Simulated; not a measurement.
Spin states of Si(Vi)(OMe)3, started from a rough parent molecule geometry. Each multiplicity (1, 3) was relaxed separately from this start (or a copy with other small noise):

```xyz
21

C      0.7586    -1.9758    -1.9388
C      0.0054    -0.9087    -1.6631
Si    -0.1487    -0.1011    -0.0084
O      0.1143     1.5194    -0.0862
C      1.3164     2.1747    -0.5673
O      0.9017    -0.8874     0.9624
C      1.1176    -0.8073     2.3023
O     -1.6082    -0.2314     0.6757
C     -2.8135     0.3554     0.2712
H      1.3159    -2.4607    -1.1798
H      0.8264    -2.4380    -2.9222
H     -0.5295    -0.4876    -2.4939
H      1.1474     3.2497    -0.4128
H      2.1307     1.8539     0.0670
H      1.4816     1.9516    -1.5434
H      0.2039    -1.2292     2.8301
H      1.1733     0.2621     2.6709
H      2.0026    -1.3877     2.5537
H     -2.7372     1.4455     0.2390
H     -3.5650     0.0485     0.9874
H     -3.0938     0.0542    -0.7439
```

Charge 0. Energies are electronic, without zero-point terms. Runs at multiplicity 5 are not shown (unconverged, doubtful or too high), so this orders the listed states alone. The multiplicity alone is fixed; the spatial state is the one that the search reached.

Problem. What spin state does PBE0/def2-SVP (unrestricted) prefer here?

Solution. Singlet < triplet. The singlet lies lowest; the triplet follows 57.9 kcal/mol above it.

| state | ΔE (kcal/mol) | <S²> | point group | bonding | Hessian |
|---|---|---|---|---|---|
| singlet | 0.0 | 0.00 | C1 | same bonds, tetrahedral | minimum |
| triplet | 57.9 | 2.01 | C1 | same bonds, tetrahedral | minimum |

- singlet: distances Si3–C2 1.852 Å, Si3–O4 1.660 Å, Si3–O6 1.649 Å, Si3–O8 1.649 Å; angles at Si3 104, 106, 107, 111, 113, 115°.
- triplet: distances Si3–C2 1.849 Å, Si3–O4 1.660 Å, Si3–O6 1.647 Å, Si3–O8 1.652 Å; angles at Si3 105, 107, 107, 110, 114, 115°.
